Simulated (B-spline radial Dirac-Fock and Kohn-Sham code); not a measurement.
Electron momentum distribution of No⁶⁷⁺: Compton profiles

System: No⁶⁷⁺ in the configuration [Ar] 3d10 4s2 4p5.

Calculated with a radial B-spline solver, using the impulse approximation on Dirac-Fock orbitals of the configuration average with a finite nucleus. pz is in atomic units of momentum; subshell profiles are per electron, for a selection of subshells; open shells are spread over both j values by their weights.

| pz | J total | J 3s1/2 | J 3p1/2 | J 3d5/2 | J 4p3/2 |
| --- | --- | --- | --- | --- | --- |
| 4 | 0.9462 | 0.0404 | 0.0280 | 0.0215 | 0.0511 |
| 5 | 0.8828 | 0.0364 | 0.0278 | 0.0215 | 0.0451 |
| 7 | 0.7469 | 0.0277 | 0.0267 | 0.0214 | 0.0291 |
| 10 | 0.5836 | 0.0160 | 0.0233 | 0.0207 | 0.0109 |
| 15 | 0.4207 | 0.00570 | 0.0147 | 0.0175 | 0.00625 |
| 20 | 0.2883 | 0.00388 | 0.00698 | 0.0124 | 0.00419 |
| 30 | 0.1320 | 0.00309 | 0.00138 | 0.00432 | 0.000613 |
| 40 | 0.06928 | 0.00124 | 0.00104 | 0.00125 | 0.000477 |
| 60 | 0.02461 | 0.000149 | 0.000697 | 0.000115 | 0.000214 |
| 100 | 0.006305 | 0.000101 | 0.000138 | 2.65e-06 | 2.02e-05 |

Task: What is the peak value J(0), and which subshell contributes most to it?

Result: J(0) = 1.071. The 4p3/2 subshell gives the largest part, 18 %.

Mean momentum ⟨p⟩ by subshell (a.u.): 1s1/2 138, 2s1/2 49.0, 2p1/2 62.9, 2p3/2 46.8, 3s1/2 24.2, 3p1/2 28.6, 3p3/2 24.0, 3d3/2 28.6, 3d5/2 27.3, 4s1/2 14.8, 4p1/2 16.6, 4p3/2 14.9.
